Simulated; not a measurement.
Reaction (ligand exchange at a Ga–N bond): `CC(C)[NH][GaH][F]` + HI → `[F][GaH][I]` + `CC(C)N`

Calculated with an electronic-structure code (gas phase, PBE0-D4/def2-TZVP geometries, no zero-point term in ΔE). CCSD(T)/CBS adds triple-zeta CCSD(T) − MP2 to the extrapolated MP2 energy (def2 sets, frozen cores). DFT in def2-TZVPP. B3LYP here is the variant with VWN-RPA as its local correlation; programs differ in this. Elements past krypton have def2 core potentials. For Ga, I outer-core shells are correlated without core-valence functions, which leaves a few kJ/mol of doubt a bond. Scalar relativity is left out up to krypton. One conformer a species, not always the lowest.

```json
{"level": "PBE-D4", "ΔE (kJ/mol)": "-83.0", "difference from CCSD(T)/CBS": "-4.2"}
{"level": "r2SCAN-D4", "ΔE (kJ/mol)": "-84.6", "difference from CCSD(T)/CBS": "-5.8"}
{"level": "PBE0-D4", "ΔE (kJ/mol)": "-88.0", "difference from CCSD(T)/CBS": "-9.2"}
{"level": "B3LYP-D4", "ΔE (kJ/mol)": "-81.3", "difference from CCSD(T)/CBS": "-2.5"}
{"level": "ωB97X-V", "ΔE (kJ/mol)": "-82.3", "difference from CCSD(T)/CBS": "-3.5"}
{"level": "ωB97M-V", "ΔE (kJ/mol)": "-83.5", "difference from CCSD(T)/CBS": "-4.7"}
{"level": "B2PLYP", "ΔE (kJ/mol)": "-84.4", "difference from CCSD(T)/CBS": "-5.6"}
{"level": "PBE", "ΔE (kJ/mol)": "-87.7", "difference from CCSD(T)/CBS": "-8.9"}
{"level": "r2SCAN", "ΔE (kJ/mol)": "-86.2", "difference from CCSD(T)/CBS": "-7.4"}
{"level": "PBE0", "ΔE (kJ/mol)": "-92.3", "difference from CCSD(T)/CBS": "-13.5"}
{"level": "B3LYP", "ΔE (kJ/mol)": "-88.7", "difference from CCSD(T)/CBS": "-9.9"}
{"level": "HF/def2-TZVPP", "ΔE (kJ/mol)": "-104.3", "difference from CCSD(T)/CBS": "-25.5"}
{"level": "MP2/def2-TZVPP", "ΔE (kJ/mol)": "-78.9", "difference from CCSD(T)/CBS": "-0.1"}
{"level": "SCS-MP2/def2-TZVPP", "ΔE (kJ/mol)": "-78.6", "difference from CCSD(T)/CBS": "0.2"}
{"level": "CCSD/def2-TZVPP", "ΔE (kJ/mol)": "-77.8", "difference from CCSD(T)/CBS": "1.0"}
{"level": "CCSD(T)/def2-TZVPP", "ΔE (kJ/mol)": "-75.4", "difference from CCSD(T)/CBS": "3.4"}
{"level": "HF/def2-QZVPP", "ΔE (kJ/mol)": "-104.0", "difference from CCSD(T)/CBS": "-25.2"}
{"level": "MP2/def2-QZVPP", "ΔE (kJ/mol)": "-80.8", "difference from CCSD(T)/CBS": "-2.0"}
{"level": "SCS-MP2/def2-QZVPP", "ΔE (kJ/mol)": "-80.6", "difference from CCSD(T)/CBS": "-1.8"}
{"level": "HF/CBS(def2)", "ΔE (kJ/mol)": "-104.0", "difference from CCSD(T)/CBS": "-25.2"}
{"level": "MP2/CBS(def2)", "ΔE (kJ/mol)": "-82.4", "difference from CCSD(T)/CBS": "-3.6"}
{"level": "CCSD/CBS(def2)", "ΔE (kJ/mol)": "-81.3", "difference from CCSD(T)/CBS": "-2.5"}
{"level": "CCSD(T)/CBS", "ΔE (kJ/mol)": "-78.8", "difference from CCSD(T)/CBS": "0"}
```

Largest T1 diagnostic among the species: 0.013.

The D4 term adds +7.4 kJ/mol with B3LYP and +4.3 kJ/mol with PBE0; it sums over pairs of atoms, weighted by their polarisabilities, and B3LYP, whose exchange is more repulsive, gets the larger term. From PBE to PBE0 (25 % exact exchange), in def2-TZVPP and without D4, ΔE moves by −4.5 kJ/mol.

CCSD(T)/CBS has its own doubt, a few kJ/mol and more with outer-core shells, so smaller differences from it don't rank the levels.

Wall times of runs on species here (2 to 15 atoms): PBE-D4/def2-TZVPP single point (4 runs), 0.4 to 8.5 s each on 2 to 4 threads, plus one NVIDIA H100 GPU for one of the runs; CCSD(T)/def2-QZVPP single point, 2.6 s on 2 threads; r2SCAN-D4/def2-TZVPP single point (4 runs), 0.8 to 11 s each on 2 to 4 threads, plus one NVIDIA H100 GPU for one of the runs; wB97M-V/def2-TZVPP single point (4 runs), 1.2 to 10 s each on 2 to 4 threads, plus one NVIDIA H100 GPU for one of the runs; CCSD(T)/def2-TZVPP single point (4 runs), 0.8 s to 1.7 min each on 2 to 4 threads, plus one NVIDIA H100 GPU for one of the runs; PBE0-D4/def2-TZVP vibrational analysis (3 runs), 3.6 s to 1.7 min each on 2 to 4 threads. They ran on AMD EPYC 7R13 or Arm Neoverse V2 (where recorded). Some hosts and some GPUs were shared, and the program was a development build.
